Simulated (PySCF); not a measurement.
Ga(F)(Cl)2(SH2) (Cl2FGaH2S), SMILES S.[Ga]([F])([Cl])[Cl] (of its parts, which are bonded in the computed structure), neutral, multiplicity 1.

Geometry: PBE-D3(BJ)/def2-SVP. A frequency run showed that this geometry is not a minimum. The structure was generated by enumeration; whether it is a known compound was not checked.

Method: PySCF 2.14.0 with PBE-D3(BJ)/def2-SVP.

Frequencies are harmonic and unscaled.

Question: List the normal modes with their intensities. (An estimate is asked for; the answer gives what the named calculation found.)

Answer: 
```
mode  ν (cm⁻¹)  IR (km/mol)  moving atoms (share of kinetic energy)
----  --------  -----------  --------------------------------------
1          88i         20.6                                  H 97 %
2           67          0.0                         Cl 44 %, S 42 %
3           77          0.9                 Cl 33 %, S 29 %, F 27 %
4          119          4.7                        Cl 67 %, Ga 25 %
5          159         31.2        F 42 %, S 20 %, Cl 18 %, Ga 17 %
6          162         15.0                F 67 %, Cl 22 %, Ga 11 %
7          198         31.6                         S 54 %, Ga 41 %
8          373         21.1                        Cl 83 %, Ga 12 %
9          436         66.5                        Cl 56 %, Ga 37 %
10         462         19.4                           H 89 %, S 8 %
11         502         10.2                                  H 89 %
12         670         56.6                         F 77 %, Ga 23 %
13        1129          0.6                                  H 97 %
14        2604         14.1                                  H 97 %
15        2626          8.8                                  H 97 %
```
